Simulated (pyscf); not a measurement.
PySCF, gas phase, ωB97X-D3(BJ)/def2-SVP geometries.

SMILES: C([SiH3])([SiH2]F)F
```xyz
11

F      1.6197     0.3112    -0.5610
Si     0.9513    -0.7093     0.5212
C     -0.6618     0.0700     1.1074
F     -1.1924    -0.8506     2.0392
Si    -1.9536     0.3584    -0.2534
H      1.8907    -0.8894     1.6570
H      0.6699    -2.0004    -0.1554
H     -0.4583     1.0206     1.6337
H     -1.4141     1.3662    -1.2098
H     -2.2022    -0.9280    -0.9620
H     -3.2212     0.8489     0.3545
```
Charge 0, spin multiplicity 1.

Task: How much does it cost (ΔH, 298 K, ωB97M-D3(BJ)/def2-TZVP) to split F–SiH₂–CH(F)–SiH₃ at its C–Si bond into F–SiH₂• + F–CH•–SiH₃?

Result: C–Si to F–SiH₂• + F–CH•–SiH₃: 340.0 kJ/mol. The 7 functionals that were run give +306.7 (r²SCAN) to +347.0 kJ/mol (ωB97X-D3(BJ)). Other isomers of F–CH•–SiH₃ were not searched in full and may lie lower.
